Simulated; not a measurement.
BeC₄, relaxed as a singlet with RKS PBE0-D4/def2-TZVP, starting from the GFN1-xTB geometry. Force threshold 0.02 eV/Å.

The structure comes from a short search, and lower isomers may exist.

Start:

Cartesian coordinates in Å:
```
Be 0.505 -0.735 -0.632
C -1.183 -0.248 -0.974
C 0.237 0.547 0.815
C 1.353 0.004 0.760
C -0.912 0.433 0.030
```

Problem. Estimate the energy that the relaxation releases and the steps that it takes.

Solution. 8.8 kcal/mol, in 6 steps; 5.5 s on 4 threads of Arm Neoverse V1 on a shared host. No frequencies were taken in this run, so the end may be a saddle point.

Problem. Does the start keep its bonding and symmetry?

Solution. By distances, no bond broke or formed. The bond that changes most is Be1–C5, from 1.95 to 1.74 Å (atoms count from 1). Point group C2v at the start, C2v at the end, both within 0.05 Å.

Problem. Predict the relaxed structure.

Solution. 
```xyz
5

Be    0.427   -0.621   -0.535
C    -1.224   -0.269   -1.021
C     0.272    0.507    0.784
C     1.414   -0.008    0.783
C    -0.890    0.391   -0.011
```
Bond lengths: 4 × Be–C 1.74 to 1.76 Å; 3 × C–C 1.25 to 1.41 Å.
